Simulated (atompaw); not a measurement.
PBEsol PAW (atompaw) dataset for tin (Sn), scalar-relativistic all-electron reference.

The input file (atompaw 4.2.0.5):

```
Sn 50
GGA-PBESOL scalarrelativistic loggrid 1500 logderivrange -3 5 201
5 5 4 0 0 0
5 0 1
5 1 3
0 0 0
c
c
c
c
v
c
c
c
v
c
c
1
2.80 2.70 1.85 1.90
y
1.65
n
y
1.1
n
custom rrkj vanderbiltortho besselshape
2 1 vpsmatchnc
1.70
2.80
2.80
2.80
PWSCFOUT
UPFDX 0.0125d0 UPFXMIN -7.d0 UPFZMESH 50.d0
END
```

Command:

```bash
atompaw < Sn.input > Sn.log
```

Output (summary file):

```
[... start of the log left out ...]
   5  1      3.0000000E+00 -3.1870282E-01

 Total energy
   Total                    :   -12348.39046707464513
   Valence                  :     -327.58268600409241

 PAW parameters:
       lmax =            1
         rc =    2.8098711391894646
        irc =         1115
   rc_shape =    2.7137824812954361
    rc_vloc =    1.8507487545740160
    rc_core =    1.9162813758640209
   Vloc: VPS match (norm-conservation) with l= 2;e=   1.0000E+00
   Projector type: RRKJ pseudization + Vanderbilt ortho.
   Bessel compensation charge shape zeroed at   2.7138E+00

 Number of basis functions     4
 No.   n  nodes  l      Energy         Cp coeff         Occ
  1    5    4    0   -0.8425916E+00  0.7642096E+01  0.1000000E+01
  2  999    5    0    0.1650000E+01  0.1193731E+01  0.0000000E+00
  3    5    3    1   -0.3187028E+00  0.1770625E+04  0.3000000E+01
  4  999    4    1    0.1100000E+01  0.1648781E+01  0.0000000E+00

 Eigenvalues of overlap operator (in the basis of projectors):
    1       -2.44952807E+09
    2       -5.60085681E+06
    3        3.65923392E-03
    4        1.16383731E+00

The overlap operator has at least one negative eigenvalue!
It might be not positive definite...
Program is stopping.
This probably means that your projectors are too similar
or that your PAW basis is incomplete.
Advice: try to change your input parameters (f.i. : reference energies).
```

The run stopped because the overlap operator built from these waves and projectors is not positive definite.

The run took about 5.1 s on one core of a shared server CPU.
